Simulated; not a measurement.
Ideal-gas functions of AlFH$_{2}$O$_{2}$, SMILES `[OH][Al]([OH])[F]` at 800 K and 1 bar, from a frequency run at PBE0-D4/def2-TZVP.

Molar mass 79.99 g/mol, point group C2v (symmetry number 2), electronic degeneracy 1, moments of inertia 75.427, 77.362, 152.789 u Å². Harmonic wavenumbers (cm⁻¹, unscaled): 230, 234, 292, 308, 363, 620, 644, 718, 920, 978, 3972, 3973.

Use S(trans) = R[1.5 ln M + 2.5 ln T − 1.1517]; rotational temperatures θ = 24.2544 K / I; S(rot) = R[ln(√π/σ · √(T³/θAθBθC)) + 1.5]; for each mode x = 1.438777 ν̃/T, S = R[x/(eˣ − 1) − ln(1 − e⁻ˣ)] and H = RT x/(eˣ − 1); 1 cm⁻¹ = 0.0119627 kJ/mol; R = 8.31446 J/(mol·K).

Problem. By hand: the entropy, in J/(mol·K).

Solution. Translation 184.0. Rotation: θ = 0.3216, 0.3135, 0.1587 K, giving 112.0. Vibration, mode by mode: 15.71, 15.57, 13.76, 13.33, 12.01, 7.83, 7.54, 6.74, 5.02, 4.61, 0.05, 0.05, in all 102.2. Electronic 0.0. Sum 398.2 J/(mol·K).

Problem. By hand: H − E and G − E in kJ/mol, counted from the electronic energy.

Solution. Zero-point energy ½ × 13252 × 0.0119627 = 79.3; thermal vibration 41.0; translation, rotation and pV give 4 RT = 26.6. H − E = 146.9 kJ/mol, and G − E = 146.9 − 800 × 398.2/1000 = -171.7 kJ/mol.

Vibration gives 26 % of the entropy. The sum counts one conformer and one mirror image; others add a mixing term.

Wall-clock times of runs on this molecule (6 atoms): PBE0-D4/def2-TZVP relaxation, 20 s; PBE0-D4/def2-TZVP vibrational analysis, 79 s. They ran on 2 threads (processor not recorded). The program was a development build.
